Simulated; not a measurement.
`[GeH3][Se][GeH3]` + `C[NH][InH2]` → `C[N]([GeH3])[InH2]` + `[GeH3][SeH]`  (ligand exchange at a Ge–Se bond)

Calculated with an electronic-structure code (gas phase, PBE0-D4/def2-TZVP geometries, no zero-point term in ΔE). CCSD(T)/CBS is the MP2 limit (def2-TZVPP, def2-QZVPP) plus CCSD(T) − MP2 in def2-TZVPP, frozen cores. Functionals use def2-TZVPP. HSE06 is defined as in plane-wave codes. Elements past krypton have def2 core potentials. For Ge, In, Se outer-core shells are correlated without core-valence functions, which leaves a few kJ/mol of doubt a bond. Scalar relativity is left out up to krypton.

CCSD(T)/CBS gives +50.3 kJ/mol.

Problem. Another level gave +58.8 kJ/mol. Which?
A. BLYP/def2-TZVPP
B. HSE06/def2-TZVPP
C. CCSD/def2-TZVPP
D. CAM-B3LYP-D4/def2-TZVPP

Solution. A. BLYP 58.8, CCSD/def2-TZVPP 48.7, HSE06 63.1, CAM-B3LYP-D4 53.4 kJ/mol.

Largest T1 diagnostic among the species: 0.016.

At CCSD(T), def2-SVP lies −9.7 kJ/mol from the extrapolated value and def2-TZVPP −3.1 kJ/mol. In def2-TZVPP, CCSD(T) changes the Hartree–Fock value by −11.6 kJ/mol (the triples alone add −1.5 kJ/mol) and MP2 changes it by −11.0 kJ/mol. Leaving LDA and LC-ωPBE aside and taking each functional with its dispersion term where it has one, the values, not all of them listed here, spread over 11.3 kJ/mol, from B97M-V to HSE06-D4. LDA lies −6.5 kJ/mol from PBE without D4.

CCSD(T)/CBS has its own doubt, a few kJ/mol and more with outer-core shells, so smaller differences from it don't rank the levels.

Wall-clock times of runs on species here (6 to 12 atoms): LC-wPBE/def2-TZVPP single point (3 runs), 1.9 to 4.9 s each on 2 to 4 threads, plus one NVIDIA H100 GPU for one of the runs; PBE0-D4/def2-TZVP vibrational analysis (4 runs), 59 s to 2.4 min each on 2 to 4 threads, plus one NVIDIA H100 GPU for one of the runs. They ran on various AMD EPYC and Arm Neoverse processors (where recorded). Some hosts and some GPUs were shared with other jobs. The program was a development build.
